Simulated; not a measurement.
## Molecular dynamics of GaH3

The input (input.yaml):

```yaml
crystal:
  periodic: [false, false, false]
  atoms:
    - { symbol: Ga, position_ang: [0.0, 0.0, -1.9e-05] }
    - { symbol: H, position_ang: [0.0, 0.0, 1.575806] }
    - { symbol: H, position_ang: [1.364719, 0.0, -0.787894] }
    - { symbol: H, position_ang: [-1.364719, 0.0, -0.787894] }
basis:
  gaussian: { orbitals: def2-TZVP }
hamiltonian:
  xc: pbe
md:
  timestep: 0.5
  n_steps: 250
  ensemble: nvt_nose_hoover
  temperature: 1500.0
  initial_velocities: maxwell_boltzmann
  seed: 685678
```

Run as:

```bash
$ dft run input.yaml --threads 1 --pin off --max-ram 2048MiB --backend cpu --events-out ev --progress --plain --runs-dir out
```

It starts from a relaxed structure.

Output, in part (one step line in 5, the closing report, with atoms numbered from 0):

```
md step     0: t =     0.00 fs  T =  1500.0 K  F+E_penalty+E_count = -52417.73085058 eV  E_kin = 0.387780 eV  conserved = -52417.34307058 eV  (22 SCF iters)
md step     5: t =     2.50 fs  T =   506.3 K  F+E_penalty+E_count = -52417.47187583 eV  E_kin = 0.130887 eV  conserved = -52417.34100587 eV  (22 SCF iters)
md step    10: t =     5.00 fs  T =   391.1 K  F+E_penalty+E_count = -52417.44185513 eV  E_kin = 0.101106 eV  conserved = -52417.34081148 eV  (22 SCF iters)
md step    15: t =     7.50 fs  T =  1376.7 K  F+E_penalty+E_count = -52417.69833138 eV  E_kin = 0.355898 eV  conserved = -52417.34292847 eV  (22 SCF iters)
md step    20: t =    10.00 fs  T =   754.9 K  F+E_penalty+E_count = -52417.53547725 eV  E_kin = 0.195146 eV  conserved = -52417.34139724 eV  (22 SCF iters)
md step    25: t =    12.50 fs  T =    25.5 K  F+E_penalty+E_count = -52417.34575963 eV  E_kin = 0.006595 eV  conserved = -52417.34042423 eV  (23 SCF iters)
md step    30: t =    15.00 fs  T =   551.0 K  F+E_penalty+E_count = -52417.48202199 eV  E_kin = 0.142443 eV  conserved = -52417.34102680 eV  (22 SCF iters)
md step    35: t =    17.50 fs  T =  1450.5 K  F+E_penalty+E_count = -52417.71518324 eV  E_kin = 0.374990 eV  conserved = -52417.34287769 eV  (22 SCF iters)
md step    40: t =    20.00 fs  T =   673.9 K  F+E_penalty+E_count = -52417.51157392 eV  E_kin = 0.174210 eV  conserved = -52417.34149928 eV  (22 SCF iters)
md step    45: t =    22.50 fs  T =   306.5 K  F+E_penalty+E_count = -52417.41506246 eV  E_kin = 0.079245 eV  conserved = -52417.34032358 eV  (23 SCF iters)
md step    50: t =    25.00 fs  T =  1434.4 K  F+E_penalty+E_count = -52417.70782935 eV  E_kin = 0.370810 eV  conserved = -52417.34303343 eV  (22 SCF iters)
md step    55: t =    27.50 fs  T =   937.1 K  F+E_penalty+E_count = -52417.57563756 eV  E_kin = 0.242267 eV  conserved = -52417.34157573 eV  (22 SCF iters)
md step    60: t =    30.00 fs  T =    62.1 K  F+E_penalty+E_count = -52417.34745235 eV  E_kin = 0.016061 eV  conserved = -52417.34037324 eV  (22 SCF iters)
md step    65: t =    32.50 fs  T =   455.6 K  F+E_penalty+E_count = -52417.44935889 eV  E_kin = 0.117775 eV  conserved = -52417.34088224 eV  (22 SCF iters)
md step    70: t =    35.00 fs  T =  1405.6 K  F+E_penalty+E_count = -52417.69448613 eV  E_kin = 0.363379 eV  conserved = -52417.34270469 eV  (22 SCF iters)
md step    75: t =    37.50 fs  T =   761.5 K  F+E_penalty+E_count = -52417.52412490 eV  E_kin = 0.196865 eV  conserved = -52417.34186756 eV  (22 SCF iters)
md step    80: t =    40.00 fs  T =   166.0 K  F+E_penalty+E_count = -52417.36749647 eV  E_kin = 0.042903 eV  conserved = -52417.33985765 eV  (23 SCF iters)
md step    85: t =    42.50 fs  T =  1447.8 K  F+E_penalty+E_count = -52417.69973629 eV  E_kin = 0.374274 eV  conserved = -52417.34311445 eV  (22 SCF iters)
md step    90: t =    45.00 fs  T =  1099.8 K  F+E_penalty+E_count = -52417.60415083 eV  E_kin = 0.284324 eV  conserved = -52417.34167861 eV  (22 SCF iters)
md step    95: t =    47.50 fs  T =   145.3 K  F+E_penalty+E_count = -52417.35427952 eV  E_kin = 0.037555 eV  conserved = -52417.34030780 eV  (24 SCF iters)
md step   100: t =    50.00 fs  T =   432.6 K  F+E_penalty+E_count = -52417.42839940 eV  E_kin = 0.111842 eV  conserved = -52417.34073529 eV  (22 SCF iters)
md step   105: t =    52.50 fs  T =  1413.6 K  F+E_penalty+E_count = -52417.68020932 eV  E_kin = 0.365436 eV  conserved = -52417.34241063 eV  (21 SCF iters)
md step   110: t =    55.00 fs  T =   968.4 K  F+E_penalty+E_count = -52417.55991836 eV  E_kin = 0.250347 eV  conserved = -52417.34230321 eV  (22 SCF iters)
md step   115: t =    57.50 fs  T =    43.9 K  F+E_penalty+E_count = -52417.31670502 eV  E_kin = 0.011351 eV  conserved = -52417.33939212 eV  (20 SCF iters)
md step   120: t =    60.00 fs  T =  1343.7 K  F+E_penalty+E_count = -52417.65356287 eV  E_kin = 0.347369 eV  conserved = -52417.34299172 eV  (22 SCF iters)
md step   125: t =    62.50 fs  T =  1239.9 K  F+E_penalty+E_count = -52417.61921609 eV  E_kin = 0.320551 eV  conserved = -52417.34183943 eV  (22 SCF iters)
md step   130: t =    65.00 fs  T =   214.5 K  F+E_penalty+E_count = -52417.34943122 eV  E_kin = 0.055448 eV  conserved = -52417.34023590 eV  (23 SCF iters)
md step   135: t =    67.50 fs  T =   366.8 K  F+E_penalty+E_count = -52417.38824888 eV  E_kin = 0.094816 eV  conserved = -52417.34049933 eV  (23 SCF iters)
md step   140: t =    70.00 fs  T =  1418.1 K  F+E_penalty+E_count = -52417.65703627 eV  E_kin = 0.366604 eV  conserved = -52417.34206176 eV  (22 SCF iters)
md step   145: t =    72.50 fs  T =  1282.2 K  F+E_penalty+E_count = -52417.61452237 eV  E_kin = 0.331466 eV  conserved = -52417.34265278 eV  (22 SCF iters)
md step   150: t =    75.00 fs  T =    97.1 K  F+E_penalty+E_count = -52417.30146948 eV  E_kin = 0.025091 eV  conserved = -52417.33911954 eV  (23 SCF iters)
md step   155: t =    77.50 fs  T =  1282.7 K  F+E_penalty+E_count = -52417.60831460 eV  E_kin = 0.331599 eV  conserved = -52417.34271725 eV  (22 SCF iters)
md step   160: t =    80.00 fs  T =  1410.0 K  F+E_penalty+E_count = -52417.63146428 eV  E_kin = 0.364516 eV  conserved = -52417.34203080 eV  (22 SCF iters)
md step   165: t =    82.50 fs  T =   263.0 K  F+E_penalty+E_count = -52417.32809443 eV  E_kin = 0.067984 eV  conserved = -52417.34006668 eV  (23 SCF iters)
md step   170: t =    85.00 fs  T =   273.5 K  F+E_penalty+E_count = -52417.33013251 eV  E_kin = 0.070701 eV  conserved = -52417.34027559 eV  (24 SCF iters)
md step   175: t =    87.50 fs  T =  1339.1 K  F+E_penalty+E_count = -52417.60170371 eV  E_kin = 0.346181 eV  conserved = -52417.34162259 eV  (22 SCF iters)
md step   180: t =    90.00 fs  T =  1524.6 K  F+E_penalty+E_count = -52417.63991153 eV  E_kin = 0.394135 eV  conserved = -52417.34279830 eV  (22 SCF iters)
md step   185: t =    92.50 fs  T =   234.6 K  F+E_penalty+E_count = -52417.29673034 eV  E_kin = 0.060658 eV  conserved = -52417.33899217 eV  (23 SCF iters)
md step   190: t =    95.00 fs  T =  1299.5 K  F+E_penalty+E_count = -52417.57110280 eV  E_kin = 0.335948 eV  conserved = -52417.34231157 eV  (22 SCF iters)
md step   195: t =    97.50 fs  T =  1690.5 K  F+E_penalty+E_count = -52417.65918733 eV  E_kin = 0.437019 eV  conserved = -52417.34216657 eV  (22 SCF iters)
md step   200: t =   100.00 fs  T =   442.2 K  F+E_penalty+E_count = -52417.32615374 eV  E_kin = 0.114316 eV  conserved = -52417.33992055 eV  (22 SCF iters)
md step   205: t =   102.50 fs  T =   207.0 K  F+E_penalty+E_count = -52417.26382915 eV  E_kin = 0.053502 eV  conserved = -52417.33995977 eV  (22 SCF iters)
md step   210: t =   105.00 fs  T =  1180.6 K  F+E_penalty+E_count = -52417.51129453 eV  E_kin = 0.305211 eV  conserved = -52417.34104767 eV  (22 SCF iters)
md step   215: t =   107.50 fs  T =  1711.5 K  F+E_penalty+E_count = -52417.63686933 eV  E_kin = 0.442461 eV  conserved = -52417.34271611 eV  (22 SCF iters)
md step   220: t =   110.00 fs  T =   420.4 K  F+E_penalty+E_count = -52417.29011524 eV  E_kin = 0.108684 eV  conserved = -52417.33935983 eV  (22 SCF iters)
md step   225: t =   112.50 fs  T =  1127.7 K  F+E_penalty+E_count = -52417.47046360 eV  E_kin = 0.291527 eV  conserved = -52417.34129005 eV  (22 SCF iters)
md step   230: t =   115.00 fs  T =  2052.5 K  F+E_penalty+E_count = -52417.69446052 eV  E_kin = 0.530616 eV  conserved = -52417.34254290 eV  (22 SCF iters)
md step   235: t =   117.50 fs  T =   794.4 K  F+E_penalty+E_count = -52417.35315278 eV  E_kin = 0.205377 eV  conserved = -52417.33978273 eV  (22 SCF iters)
md step   240: t =   120.00 fs  T =   275.4 K  F+E_penalty+E_count = -52417.21503129 eV  E_kin = 0.071191 eV  conserved = -52417.33959973 eV  (22 SCF iters)
md step   245: t =   122.50 fs  T =  1092.7 K  F+E_penalty+E_count = -52417.42129220 eV  E_kin = 0.282477 eV  conserved = -52417.34042485 eV  (22 SCF iters)
md step   250: t =   125.00 fs  T =  1917.4 K  F+E_penalty+E_count = -52417.62095636 eV  E_kin = 0.495689 eV  conserved = -52417.34234795 eV  (22 SCF iters)
Total energy: -52417.62099215 eV, -1926.3120415220 hartree
Atom 0 at    -0.001620     0.000629     0.001036 Å, force    -0.769939    -0.094854    -0.050991 eV/Å
Atom 1 at     0.130869    -0.013964     1.613428 Å, force    -0.344051     0.026766    -0.487877 eV/Å
Atom 2 at     1.364709    -0.001062    -0.742579 Å, force     0.308688     0.026044    -0.267760 eV/Å
Atom 3 at    -1.383539    -0.028515    -0.943816 Å, force     0.805302     0.042044     0.806628 eV/Å
Dipole moment:    -0.017093     0.009801     0.018242 e Å
```

The run went to its last step. The conserved energy stayed within 1.2 meV per atom of its start (net change 0.18 meV per atom), so the integration is sound. The mean temperature of the second half is 37 % below the set value. A run of 0.12 ps of so small a system gives no equilibrium averages.

The same pairs are bonded in the first frame and the last. Pairs count as bonded within 1.25 times the sum of covalent radii (0.12 Å more for H–H).

Last frame:

```xyz
4
Properties=species:S:1:pos:R:3
Ga -0.002 0.001 0.001
H 0.131 -0.014 1.613
H 1.365 -0.001 -0.743
H -1.383 -0.029 -0.944
```

The run took 3.4 min on 1 thread of Arm Neoverse V1, with other jobs on the host, peak memory 0.094 GiB.
